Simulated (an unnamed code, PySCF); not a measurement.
Members of the series SiXY, Y = hydroxy; each row names its spin state. Isolated molecules, 0 K electronic values unless said otherwise. One relaxed conformer stands for each flexible species; it need not be the lowest. Strings in code marks are SMILES.

Quantity: adiabatic spin-state energy, in kcal/mol. The DFT solution of `O[Si][AlH2]` is unstable or spin-contaminated; the geometry comes from it. HF references are unrestricted for open shells and restricted for singlets. The restricted reference of `O[Si][SiH3]`, `B[Si]O`, `O[Si][AlH2]` and `O[SiH]` is unstable towards unrestricted orbitals.

Level 1: frozen-core CCSD(T)/6-31g // PBE0-D3(BJ)/def2-TZVP (unnamed code)
Level 2: frozen-core CCSD(T)/cc-pVDZ // PBE0-D3(BJ)/def2-TZVP (unnamed code)
Level 3: PBE-D3(BJ)/def2-TZVP // PBE0-D3(BJ)/def2-TZVP (PySCF)
Level 4: PBE/cc-pVTZ // PBE0-D3(BJ)/def2-TZVP (unnamed code)

```
species                                                level 1  level 2  level 3  level 4
-----------------------------------------------------  -------  -------  -------  -------
`B[Si]O`: multiplicity 3 minus multiplicity 1             11.9     12.0     4.25     4.44
`O[Si]S`: multiplicity 3 minus multiplicity 1                …        …     45.7        …
`O[Si]O`: multiplicity 3 minus multiplicity 1                …        …     59.3     59.6
`[C-]#[N+][Si]O`: multiplicity 3 minus multiplicity 1     57.8     58.2     51.6     51.9
`O[Si][AlH2]`: multiplicity 3 minus multiplicity 1        9.40     11.2     6.46     6.70
`N[Si]O`: multiplicity 3 minus multiplicity 1             58.3     59.1     55.0     55.2
`O[Si][SiH3]`: multiplicity 3 minus multiplicity 1           …     28.3        …        …
`O[SiH]`: multiplicity 3 minus multiplicity 1             35.6     39.6     35.3     35.5
```

**Question.** What belongs in the gaps?

**Answer.** 
- `O[Si]S`: multiplicity 3 minus multiplicity 1, level 1: 47.5
- `O[Si]S`: multiplicity 3 minus multiplicity 1, level 2: 49.9
- `O[Si]S`: multiplicity 3 minus multiplicity 1, level 4: 46.2
- `O[Si]O`: multiplicity 3 minus multiplicity 1, level 1: 62.7
- `O[Si]O`: multiplicity 3 minus multiplicity 1, level 2: 62.8
- `O[Si][SiH3]`: multiplicity 3 minus multiplicity 1, level 1: 26.5
- `O[Si][SiH3]`: multiplicity 3 minus multiplicity 1, level 3: 24.2
- `O[Si][SiH3]`: multiplicity 3 minus multiplicity 1, level 4: 24.7
